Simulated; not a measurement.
The technetium ion Tc2+, configuration [Kr] 4d4.75 4f0.25 (fractional occupations, a model configuration).

Calculated with a radial shooting solver on a logarithmic mesh with Libxc functionals: Dirac Kohn-Sham, PBE, spin-unpolarised, spherical densities, finite nucleus; open shells fill j = l - 1/2 first; Fermi nuclear charge, rms radius 4.4112 fm.

Energy parts (hartree):
part                        energy
total                  -4285.21427
kinetic                 4451.23364
electron-nucleus      -10327.78280
Hartree                 1719.33329
exchange-correlation    -127.99839

Orbitals (lengths in bohr, moments of r in powers of bohr; r(max) is where P^2 peaks):
orbital	occ.	eigenvalue (hartree)	<r^4>	<r^2>	r(max)	small-component weight
1s1/2	2	-767.1786	6.520e-06	0.001586	0.02228	2.46e-02
2s1/2	2	-110.0085	0.001196	0.02632	0.1263	5.07e-03
2p1/2	2	-101.4941	0.0007910	0.01983	0.09814	5.08e-03
2p3/2	4	-97.14829	0.0008905	0.02119	0.1020	4.91e-03
3s1/2	2	-19.72006	0.06033	0.1975	0.3725	1.37e-03
3p1/2	2	-16.44770	0.06188	0.1948	0.3595	1.31e-03
3p3/2	4	-15.72097	0.06823	0.2048	0.3689	1.27e-03
3d3/2	4	-9.93287	0.06892	0.1892	0.3099	1.15e-03
3d5/2	6	-9.79319	0.07113	0.1924	0.3126	1.14e-03
4s1/2	2	-3.36664	2.412	1.265	0.9497	3.19e-04
4p1/2	2	-2.41011	3.584	1.509	1.007	2.72e-04
4p3/2	4	-2.30141	3.968	1.587	1.031	2.60e-04
4d3/2	4	-0.89827	16.66	2.996	1.251	1.50e-04
4d5/2	0.75	-0.88665	17.29	3.053	1.262	1.47e-04
5s1/2	0	-0.71780	116.0	8.841	2.491	5.43e-05
5p1/2	0	-0.52564	235.4	12.50	2.930	3.93e-05
5p3/2	0	-0.51354	255.5	13.03	3.000	3.79e-05
4f5/2	0.25	-0.18866	3265	45.95	5.795	7.46e-06
4f7/2	0	-0.18865	3265	45.95	5.796	7.46e-06

The highest occupied level is 4f5/2 at -5.134 eV. The configuration is held as typed, so some empty levels lie below it. Summed over all electrons, <r^2> = 41.36 bohr^2, which gives a Langevin (diamagnetic) susceptibility term of -32.8 x 10^-6 cm^3/mol.

Timing: the calculation behind this took 0.14 s of wall time on one thread (processor not recorded).
